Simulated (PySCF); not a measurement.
A GIAO shielding run with PySCF (density fitting, non-relativistic, gas phase) on SMILES [SiH2](C[SiH2]C#C)C[SiH3], C4H12Si3:

```
$ OMP_NUM_THREADS=1 python probes_run.py task.json out

{"job": {"kind": "nmr", "xc": "PBE0", "basis": "pcSseg-1"}, "charge": 0, "multiplicity": 1}
C      4.352134     0.359477    -1.002320
C      3.336998     0.293798    -0.361225
Si     1.763783     0.166815     0.611335
C      0.580031    -0.980113    -0.335166
Si    -1.033369    -1.415750     0.564942
C     -1.989718     0.161701     1.018641
Si    -2.433179     1.305945    -0.427943
H      5.242299     0.421705    -1.561026
H      2.097995    -0.392162     1.928994
H      1.207747     1.520128     0.746236
H      0.337751    -0.520602    -1.293994
H      1.104015    -1.906781    -0.570765
H     -1.867900    -2.270706    -0.293765
H     -0.722889    -2.165366     1.794063
H     -2.909257    -0.132024     1.525337
H     -1.412855     0.728464     1.750216
H     -1.218435     1.841337    -1.048429
H     -3.201510     0.564994    -1.431933
H     -3.243446     2.428389     0.059115
```

Hardware: 1 thread of an Arm Neoverse V1, shared host. The job also computes population analyses, field gradients.

Task: How large is the calculation?

Result: 78 electrons, 200 basis functions and 1107 auxiliary functions.

Task: How long does it take, and how much memory does it need?

Result: 38 s of wall time, with 13 SCF cycles and 5 response iterations; peak memory 0.84 GiB. Times on a shared host scatter by some tens of per cent.
